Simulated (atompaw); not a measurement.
# How hard is this neptunium PAW (atompaw) potential?

atompaw 4.2.0.5 input, output lines left out:

```
Np 93
LDA-PW scalarrelativistic loggrid 2001 logderivrange -5 5 251
7 7 6 5 0 0
7 1 0
6 2 0
5 3 5
0 0 0
c
c
c
c
c
v
v
c
c
c
c
v
v
c
c
c
v
c
v
3
3.00 2.15 2.85 1.55
n
n
y
1.15
n
y
0.75
n
custom rrkj vanderbiltortho besselshape
bessel
1.65
3.00
2.50
3.00
3.00
3.00
1.85
1.85
```

The pseudo-atom Hamiltonian at the reference potential is diagonalised in spherical Bessel functions j_l(qr) that vanish at 20 bohr, with q² up to the cutoff. All-electron valence levels (Ry): 6s -3.4858, 7s -0.2948, 6p -1.6181, 7p -0.0777, 6d -0.1190, 5f -0.1136.

**Question.** How do the lowest levels (Ry) of each channel move with the cutoff, and are there ghosts?

**Answer.**

```
cutoff (Ry)     s #1     s #2    s #3     p #1     p #2    p #3     d #1    d #2     f #1    f #2  Σ f·Δε (mRy)
          8  -3.4772  -0.2948  0.0032  -1.6037  -0.0630  0.0604  -0.1166  0.0550   0.0960  0.2012        1152.2
         15  -3.4846  -0.2948  0.0032  -1.6177  -0.0774  0.0545  -0.1190  0.0547   0.0957  0.1966        1051.2
         25  -3.4852  -0.2948  0.0032  -1.6180  -0.0776  0.0544  -0.1190  0.0547  -0.0207  0.0973         466.2
         45  -3.4856  -0.2949  0.0032  -1.6181  -0.0776  0.0544  -0.1190  0.0547  -0.1127  0.0968           5.3
         60  -3.4857  -0.2949  0.0032  -1.6181  -0.0776  0.0544  -0.1190  0.0547  -0.1134  0.0968           1.3
         90  -3.4858  -0.2949  0.0032  -1.6181  -0.0776  0.0544  -0.1190  0.0547  -0.1136  0.0968           0.2
        400  -3.4858  -0.2949  0.0032  -1.6181  -0.0776  0.0544  -0.1190  0.0547  -0.1136  0.0968           0.0
```

Result: no extra level below or beside the all-electron valence levels (s, p, d, f tested); 10 mRy is reached at 40 Ry and 1 mRy at 70 Ry.

Cost: the atompaw run behind this took 20 s of wall time on one thread (processor not recorded).
